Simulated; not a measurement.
Question: The mean radii <r> (bohr) of the occupied orbitals of an atom or ion are listed with their occupations. Calculated with a radial shooting solver on a logarithmic mesh with Libxc functionals: non-relativistic Kohn-Sham, LDA (Slater exchange, Perdew-Wang correlation), spin-unpolarised, spherical densities, point nucleus.

| orbital | occ. | <r> |
|---|---|---|
| 1s | 2 | 0.01592 |
| 2s | 2 | 0.06654 |
| 2p | 6 | 0.05608 |
| 3s | 2 | 0.1634 |
| 3p | 6 | 0.1547 |
| 3d | 10 | 0.1339 |
| 4s | 2 | 0.3231 |
| 4p | 6 | 0.3186 |
| 4d | 9 | 0.3059 |

Name the element and its charge.

Answer: Z = 95, americium, charge +50: Am50+ in [Kr] 4d9. The 1s radius gives Z: for a bare nucleus <r> = 1.5/Z, 0.01579 bohr for Z = 95, and screening makes it slightly larger (0.01592 here). The occupations add up to 45, and the charge is Z minus that.

Cost: the calculation behind this took 0.07 s on one thread (processor not recorded).
